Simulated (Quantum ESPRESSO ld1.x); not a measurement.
Input (ld1.x (Quantum ESPRESSO 7.5)):

```
 &input
    atom='Lr',
    iswitch=1,
    rel=2,
    dft='PZ',
    config='[Rn] 5f14 7s0 6d0',
    rel_dist='energy',
    verbosity='high',
    lsmall=.true.,
    prefix='ld1',
    max_out_wfc=37,
    file_charge='ld1.rho',
 /
```

Output (excerpt):

```
     Program LD1 v.7.5 starts

     --------------------------- All-electron run ----------------------------

     dirac relativistic calculation

     atomic number is103.00
     dft =PZ   lsd =0 sic =0 latt =0  beta=0.20 tr2=1.0E-14
     Exchange-correlation= PZ
                           (   1   1   0   0   0   0   0)
     mesh =2155 r(mesh) =  99.21319 a.u. xmin = -8.00 dx = 0.00800
     1 Ry =  13.60569312 eV, c = 137.03599908

     n l j   nl                  e(Ry)          e(Ha)          e(eV)
     Spin orbit split results
     1 0 0.5 1S 1( 2.00)  -11301.361033635   -5650.680516818-153762.8500958
     2 0 0.5 2S 1( 2.00)   -2209.281149028   -1104.640574514 -30058.8013361
     2 1 0.5 2P 1( 2.00)   -2136.514226616   -1068.257113308 -29068.7569202
     2 1 1.5 2P 1( 4.00)   -1633.851434998    -816.925717499 -22229.6812331
     3 0 0.5 3S 1( 2.00)    -578.125953844    -289.062976922  -7865.8043144
     3 1 0.5 3P 1( 2.00)    -545.355734932    -272.677867466  -7419.9427723
     3 1 1.5 3P 1( 4.00)    -426.134142172    -213.067071086  -5797.8503676
     4 0 0.5 4S 1( 2.00)    -157.835579059     -78.917789529  -2147.4624526
     4 1 0.5 4P 1( 2.00)    -142.671232105     -71.335616053  -1941.1410015
     4 1 1.5 4P 1( 4.00)    -109.859296861     -54.929648430  -1494.7118798
     3 2 1.5 3D 1( 4.00)    -377.215051844    -188.607525922  -5132.2722368
     3 2 2.5 3D 1( 6.00)    -354.919473158    -177.459736579  -4828.9254352
     5 0 0.5 5S 1( 2.00)     -38.418752337     -19.209376169   -522.7137545
     5 1 0.5 5P 1( 2.00)     -32.066163982     -16.033081991   -436.2823868
     5 1 1.5 5P 1( 4.00)     -23.294243600     -11.647121800   -316.9343300
     4 2 1.5 4D 1( 4.00)     -86.723982871     -43.361991436  -1179.9398974
     4 2 2.5 4D 1( 6.00)     -81.023950643     -40.511975322  -1102.3870081
     6 0 0.5 6S 1( 2.00)      -7.110852040      -3.555426020    -96.7480707
     5 2 1.5 5D 1( 4.00)     -14.214223132      -7.107111566   -193.3943579
     5 2 2.5 5D 1( 6.00)     -12.935661057      -6.467830528   -175.9986347
     4 3 2.5 4F 1( 6.00)     -50.507881813     -25.253940906   -687.1947402
     4 3 3.5 4F 1( 8.00)     -48.896383200     -24.448191600   -665.2691846
     6 1 0.5 6P 1( 2.00)      -5.178087070      -2.589043535    -70.4514636
     6 1 1.5 6P 1( 4.00)      -3.790536190      -1.895268095    -51.5728722
     5 3 2.5 5F 1( 6.00)      -2.861431620      -1.430715810    -38.9317605
     5 3 3.5 5F 1( 8.00)      -2.664782576      -1.332391288    -36.2562140
     7 0 0.5 7S 1( 0.00)      -1.886032142      -0.943016071    -25.6607745
     6 2 1.5 6D 1( 0.00)      -1.816338935      -0.908169468    -24.7125502
     6 2 2.5 6D 1( 0.00)      -1.722892752      -0.861446376    -23.4411501
     Averaged results
     1 0     1S 1( 2.00)  -11301.361033635   -5650.680516818-153762.8500958
     2 0     2S 1( 2.00)   -2209.281149028   -1104.640574514 -30058.8013361
     2 1     2P 1( 6.00)   -1801.405698871    -900.702849435 -24509.3731288
     3 0     3S 1( 2.00)    -578.125953844    -289.062976922  -7865.8043144
     3 1     3P 1( 6.00)    -465.874673092    -232.937336546  -6338.5478359
     4 0     4S 1( 2.00)    -157.835579059     -78.917789529  -2147.4624526
     4 1     4P 1( 6.00)    -120.796608609     -60.398304304  -1643.5215870
     3 2     3D 1(10.00)    -363.837704632    -181.918852316  -4950.2641558
     5 0     5S 1( 2.00)     -38.418752337     -19.209376169   -522.7137545
     5 1     5P 1( 6.00)     -26.218217061     -13.109108530   -356.7170156
     4 2     4D 1(10.00)     -83.303963535     -41.651981767  -1133.4081638
     6 0     6S 1( 2.00)      -7.110852040      -3.555426020    -96.7480707
     5 2     5D 1(10.00)     -13.447085887      -6.723542943   -182.9569240
     4 3     4F 1(14.00)     -49.587025463     -24.793512731   -674.6658513
     6 1     6P 1( 6.00)      -4.253053150      -2.126526575    -57.8657360
     5 3     5F 1(14.00)      -2.749060738      -1.374530369    -37.4028768
     7 0     7S 1( 0.00)      -1.886032142      -0.943016071    -25.6607745
     6 2     6D 1( 0.00)      -1.760271225      -0.880135613    -23.9497101

     final scf error:  5.5E-15 reached in  32 iterations

     Etot =  -75531.131773 Ry,  -37765.565886 Ha,-1027653.400132 eV

     Ekin =  100408.026947 Ry,   50204.013474 Ha, 1366120.801732 eV
     Encl = -202262.305841 Ry, -101131.152920 Ha,-2751918.863618 eV
     Eh   =   27475.613008 Ry,   13737.806504 Ha,  373824.758956 eV
     Exc  =   -1152.465888 Ry,    -576.232944 Ha,  -15680.097202 eV
```

Run on one thread of a shared host, so times are rough (Intel(R) Xeon(R) Processor @ 2.60GHz): 0.85 s of CPU time, 1.2 s wall, 32 iterations on 2155 mesh points.
